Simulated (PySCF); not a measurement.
Calculation: PySCF with PBE-D3(BJ)/def2-TZVP. All species are isolated molecules in the gas phase. One relaxed conformer stands for a flexible species; it need not be the lowest. Excitations are Tamm–Dancoff values on a coarser integration grid. The basis has no diffuse functions, so Rydberg states are missing or too high.

Reference species (SMILES): `S=CCSC=S` (neutral, multiplicity 1).

```yaml
HOMO–LUMO gap: 1.78 eV
S1–T1 gap (TDA): 0.17 eV
```

Changed species: `S1SSC1C=C` (C–C–C–S torsion 125°).

Problem. Give the shifts of the HOMO–LUMO gap and S1–T1 gap (TDA).

Solution. the HOMO–LUMO gap stays essentially unchanged; the S1–T1 gap (TDA) rises by 0.26 eV, to 0.43 eV.
